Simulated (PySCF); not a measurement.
Excitation energy of Am by level of theory

Am [Rn] 5f7 7s2 (8S) → Am [Rn] 5f7 7s1 7p1 (10P), as a difference of total energies. All numbers are calculated (PySCF 2.14, the spin-free X2C one-electron Hamiltonian (Gaussian nucleus), in cc-pVDZ-X2C). Correlated levels: valence: [Xe] 4f14 5d10 frozen; valence and next inner shell: [Kr] 4d10 4f14 frozen. The calculations carry no spin-orbit coupling.

```json
{"method": "UHF", "excitation energy (eV)": "1.294"}
{"method": "LDA", "excitation energy (eV)": "2.331"}
{"method": "PBE", "excitation energy (eV)": "2.111"}
{"method": "PBE0", "excitation energy (eV)": "2.008"}
{"method": "r2SCAN", "excitation energy (eV)": "1.725"}
{"method": "MP2 (valence)", "excitation energy (eV)": "2.273"}
{"method": "SCS-MP2 (valence)", "excitation energy (eV)": "2.364"}
{"method": "MP2 (valence and next inner shell)", "excitation energy (eV)": "2.320"}
{"method": "SCS-MP2 (valence and next inner shell)", "excitation energy (eV)": "2.382"}
```

Problem. How much does correlation contribute at MP2 (valence and next inner shell)?

Solution. 2.320 − (1.294) = 1.026 eV, measured against UHF.

A first-order spin-orbit estimate (lowest level to lowest level, LS coupling) adds -0.182 eV.

The basis was made for the ground configuration and has no added diffuse functions, so the excitation energy can come out too high.
